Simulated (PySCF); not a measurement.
One of the candidates below gave these computed data.

All candidates are C5H7FSi2.

* Rotational structure: rotational constants A, B, C: 2.890, 0.386, 0.344 GHz [GFN2-xTB]
* 1H NMR: chemical shifts (computed TMS as zero) by class: 5.39 (2 H), 4.81 (2 H), 4.25 (3 H) ppm [GIAO PBE0/pcSseg-1]
* Dipole: 1.97 D [CAM-B3LYP/def2-SVPD]
* UV, strongest line: among the 8 lowest singlet transitions: S5 at 6.20 eV (200 nm, f = 0.017) [TDDFT CAM-B3LYP/def2-SVPD]
* Polarisability: 113.8 au [CAM-B3LYP/def2-SVPD]
* 13C NMR: chemical shifts (computed TMS as zero) by class: 114.5 (1 C), 113.8 (1 C), 109.8 (1 C), 92.9 (1 C), 74.0 (1 C) ppm [GIAO PBE0/pcSseg-1]
* NMR, other nuclei: isotropic shieldings of nuclei other than C and H, by class: 420 (1 F), 443 (1 Si), 448 (1 Si) ppm [GIAO PBE0/pcSseg-1]
* Triplet: lowest triplet excitation (Tamm–Dancoff): 4.69 eV [TDA CAM-B3LYP/def2-SVPD]
* UV, first state: lowest singlet excitation: 5.60 eV (221 nm, f = 0.001) [TDDFT CAM-B3LYP/def2-SVPD]

Gas-phase values; electronic properties from PySCF, density fitting. Levels stand in brackets. Isolated species at its GFN2-xTB geometry, gas phase. Each NMR value is the plain mean over a class of atoms that symmetry, rotation or inversion makes alike.

Problem. Which candidate is it?
A. `CC#C[SiH2]C#C[SiH2]F`
B. `C#C[C@@H]1[SiH2][SiH2]C=C1F`
C. `C#C[SiH2][SiH2]C#CCF`
D. `FCC#C[SiH2]C#C[SiH3]`

Solution. D. It is `FCC#C[SiH2]C#C[SiH3]`. Numbering: `[F:1][CH2:2][C:3]#[C:4][SiH2:5][C:6]#[C:7][SiH3:8]`. Its formula, C5H7FSi2, gives 4 degrees of unsaturation: 0 rings and 4 π bonds in the structure found. 5 carbons fall into 5 classes; from least to most shielded: alkyne carbon [C6] (114.5 ppm), alkyne carbon [C7] (113.8 ppm), alkyne carbon [C3] (109.8 ppm), alkyne carbon [C4] (92.9 ppm), sp3 C–F carbon [C2] (74.0 ppm). Hydrogen classes from least to most shielded: 2 H on an sp3 C–F carbon, C2 (5.39 ppm), 2 H on an SiH2 silicon, Si5 (4.81 ppm), 3 H on an SiH3 silicon, Si8 (4.25 ppm). The other shieldings belong to: 420 ppm, alkyl fluorine [F1]; 443 ppm, SiH2 silicon [Si5]; 448 ppm, SiH3 silicon [Si8]. The optimised geometry has point group Cs and is an asymmetric top.

The others, at the same levels:
- `CC#C[SiH2]C#C[SiH2]F` fails: its computed 13C shifts are 117.1 (1 C), 115.0 (1 C), 114.0 (1 C), 78.1 (1 C), 6.2 (1 C) ppm, 1H shifts are 5.15 (2 H), 4.79 (2 H), 2.10 (3 H) ppm and lowest singlet excitation is 5.44 eV (228 nm, f = 0.001) (against 5.60 eV).
- `C#C[SiH2][SiH2]C#CCF` fails: its computed 13C shifts are 112.2 (1 C), 106.7 (1 C), 92.7 (1 C), 82.8 (1 C), 74.0 (1 C) ppm, 1H shifts are 5.34 (2 H), 4.48 (2 H), 4.45 (2 H), 1.92 (1 H) ppm and rotational constant A is 4.226 GHz (against 2.890 GHz).
- `C#C[C@@H]1[SiH2][SiH2]C=C1F` fails: its computed 13C shifts are 183.5 (1 C), 102.5 (1 C), 87.5 (1 C), 77.5 (1 C), 22.5 (1 C) ppm, 1H shifts are 5.41 (1 H), 4.63 (1 H), 4.48 (1 H), 4.36 (1 H), 4.22 (1 H), 3.17 (1 H), 1.71 (1 H) ppm and lowest singlet excitation is 6.19 eV (200 nm, f = 0.010) (against 5.60 eV).

Each candidate is one conformer, not necessarily the lowest. The conformers computed, where there is a choice (atom-mapped SMILES and torsion angles):
- `[CH:1]#[C:2][SiH2:3][SiH2:4][C:5]#[C:6][CH2:7][F:8]`: C2–Si3–Si4–C5 180°

The conformers of `C#C[C@@H]1[SiH2][SiH2]C=C1F` aren't listed.

Wall time of the runs with 15 atoms in the input: PBE0/pcSseg-1 NMR shielding (4 runs), 29 to 53 s each; TDDFT CAM-B3LYP/def2-SVPD (4 runs), 50 s to 1.9 min each. They ran on one thread of Arm Neoverse N1 or Arm Neoverse V2. Each time covers all that its run computed. The hosts were shared with other jobs, which can slow a run.
